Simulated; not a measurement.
Values are calculated unless marked as measured or tabulated.
Species: Eu III. Configuration: [Xe] 4f7.

Level of theory: Dirac Kohn-Sham, LDA (Slater exchange, Perdew-Wang correlation), spin-unpolarised, spherical densities, finite nucleus; open shells fill j = l - 1/2 first; Fermi nuclear charge, rms radius 5.1115 fm (a radial shooting solver on a logarithmic mesh with Libxc functionals).

Energy parts (hartree):
| part | energy |
|---|---|
| total | -10843.4166 |
| kinetic | 11785.8552 |
| electron-nucleus | -26585.5449 |
| Hartree | 4191.7159 |
| exchange-correlation | -235.4427 |

Orbitals (lengths in bohr, moments of r in powers of bohr; r(90%) holds 90 % of the orbital's charge):
[
 {"orbital": "1s1/2", "occ.": "2", "eigenvalue (hartree)": "-1774.268", "r(90%)": "0.0404", "small-component weight": "5.49e-02"},
 {"orbital": "2s1/2", "occ.": "2", "eigenvalue (hartree)": "-291.6677", "r(90%)": "0.147", "small-component weight": "1.21e-02"},
 {"orbital": "2p1/2", "occ.": "2", "eigenvalue (hartree)": "-276.8688", "r(90%)": "0.130", "small-component weight": "1.22e-02"},
 {"orbital": "2p3/2", "occ.": "4", "eigenvalue (hartree)": "-253.0827", "r(90%)": "0.139", "small-component weight": "1.13e-02"},
 {"orbital": "3s1/2", "occ.": "2", "eigenvalue (hartree)": "-64.53334", "r(90%)": "0.367", "small-component weight": "3.81e-03"},
 {"orbital": "3p1/2", "occ.": "2", "eigenvalue (hartree)": "-58.12123", "r(90%)": "0.359", "small-component weight": "3.75e-03"},
 {"orbital": "3p3/2", "occ.": "4", "eigenvalue (hartree)": "-53.27486", "r(90%)": "0.377", "small-component weight": "3.51e-03"},
 {"orbital": "3d3/2", "occ.": "4", "eigenvalue (hartree)": "-42.12699", "r(90%)": "0.349", "small-component weight": "3.39e-03"},
 {"orbital": "3d5/2", "occ.": "6", "eigenvalue (hartree)": "-41.07129", "r(90%)": "0.355", "small-component weight": "3.33e-03"},
 {"orbital": "4s1/2", "occ.": "2", "eigenvalue (hartree)": "-13.18173", "r(90%)": "0.815", "small-component weight": "1.21e-03"},
 {"orbital": "4p1/2", "occ.": "2", "eigenvalue (hartree)": "-10.70508", "r(90%)": "0.844", "small-component weight": "1.13e-03"},
 {"orbital": "4p3/2", "occ.": "4", "eigenvalue (hartree)": "-9.63032", "r(90%)": "0.887", "small-component weight": "1.05e-03"},
 {"orbital": "4d3/2", "occ.": "4", "eigenvalue (hartree)": "-5.54410", "r(90%)": "0.977", "small-component weight": "8.83e-04"},
 {"orbital": "4d5/2", "occ.": "6", "eigenvalue (hartree)": "-5.35144", "r(90%)": "0.993", "small-component weight": "8.60e-04"},
 {"orbital": "4f5/2", "occ.": "6", "eigenvalue (hartree)": "-0.60994", "r(90%)": "1.67", "small-component weight": "4.72e-04"},
 {"orbital": "4f7/2", "occ.": "1", "eigenvalue (hartree)": "-0.58717", "r(90%)": "1.70", "small-component weight": "4.62e-04"},
 {"orbital": "5s1/2", "occ.": "2", "eigenvalue (hartree)": "-2.14289", "r(90%)": "1.99", "small-component weight": "2.52e-04"},
 {"orbital": "5p1/2", "occ.": "2", "eigenvalue (hartree)": "-1.47499", "r(90%)": "2.28", "small-component weight": "1.98e-04"},
 {"orbital": "5p3/2", "occ.": "4", "eigenvalue (hartree)": "-1.33227", "r(90%)": "2.42", "small-component weight": "1.77e-04"},
 {"orbital": "5d3/2", "occ.": "0", "eigenvalue (hartree)": "-0.51221", "r(90%)": "3.79", "small-component weight": "7.60e-05"},
 {"orbital": "5d5/2", "occ.": "0", "eigenvalue (hartree)": "-0.50120", "r(90%)": "3.86", "small-component weight": "7.30e-05"},
 {"orbital": "5f5/2", "occ.": "0", "eigenvalue (hartree)": "-0.14205", "r(90%)": "10.9", "small-component weight": "9.89e-06"},
 {"orbital": "5f7/2", "occ.": "0", "eigenvalue (hartree)": "-0.14180", "r(90%)": "10.9", "small-component weight": "1.01e-05"},
 {"orbital": "6s1/2", "occ.": "0", "eigenvalue (hartree)": "-0.51285", "r(90%)": "4.97", "small-component weight": "4.54e-05"},
 {"orbital": "6p1/2", "occ.": "0", "eigenvalue (hartree)": "-0.37247", "r(90%)": "5.96", "small-component weight": "3.36e-05"},
 {"orbital": "6p3/2", "occ.": "0", "eigenvalue (hartree)": "-0.35226", "r(90%)": "6.24", "small-component weight": "3.12e-05"}
]

The highest occupied level is 4f7/2 at -15.978 eV. Summed over all electrons, <r^2> = 40.08 bohr^2, which gives a Langevin (diamagnetic) susceptibility term of -31.7 x 10^-6 cm^3/mol. The density falls to 0.001 e/bohr^3 at r = 3.49 bohr.

Run on one thread of a shared host, so times are rough (AMD EPYC 7R43 64-Core Processor): 0.16 s of CPU time, 0.16 s wall, 14 iterations on 2299 mesh points.
